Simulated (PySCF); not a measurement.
# Radial density of Fr⁶⁰⁺ (francium, charge +60)

PBEsol, [Ar] 3d9, 2D determinant. Computed with PySCF 2.14 in an even-tempered Gaussian basis (17 s from 16 bohr⁻², ratio 2.5; 13 p from 21 bohr⁻², ratio 2.5; 7 d from 21 bohr⁻², ratio 2.5; 4 f from 87 bohr⁻², ratio 2.7; 3 g from 130 bohr⁻², ratio 2.7), with scalar relativity by spin-free X2C-1e.

| r (bohr) | 4πr²ρ (e/bohr) | 4πr²(ρα − ρβ) |
| --- | --- | --- |
| 0.0135 | 115.9 | 0.0047 |
| 0.0226 | 110.1 | 0.0710 |
| 0.0381 | 155.2 | 0.6291 |
| 0.0640 | 135.3 | 3.2752 |
| 0.108 | 123.0 | 7.4184 |
| 0.181 | 90.05 | 4.3857 |
| 0.305 | 5.860 | 0.2826 |
| 0.512 | 0.01717 | 0.0010 |

Densities and radii are taken from the X2C orbitals without a picture-change correction, which distorts them close to the nucleus.

Spin-orbit coupling, absent here, splits the open shell strongly.
